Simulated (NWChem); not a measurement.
# AlH₄OF; SMILES of its parts O.[AlH2][F]

```xyz
7

Al     0.6914    -0.2898     0.0090
H      1.4992    -0.3569     1.3718
H      1.3842    -0.1107    -1.4168
F     -0.7964    -1.1163    -0.0022
O     -0.3875     1.4110     0.0735
H     -1.2789     1.0209     0.0703
H     -0.3252     1.9732    -0.7105
```
Atoms are numbered in this order, from 1.

All runs: NWChem. Pople sets run with spherical d functions. The geometry was optimised at PBE0/def2-SVP. Level SCAN/6-31G*: energy and gradient on several grids; changes count from the extra-fine grid, which is no exact limit either.

| grid | size of the energy change (μHa) | largest change of a gradient component (μHa/bohr) | time, medium = 1 (rough) |
|---|---|---|---|
| xcoarse | 10000 | 4000 | about 1 |
| coarse | 7000 | 1000 | about 1 |
| medium | 5000 | 400 | about 1 |
| fine | 600 | 100 | about 1 |
| xfine | < 10 | < 30 | 2 |
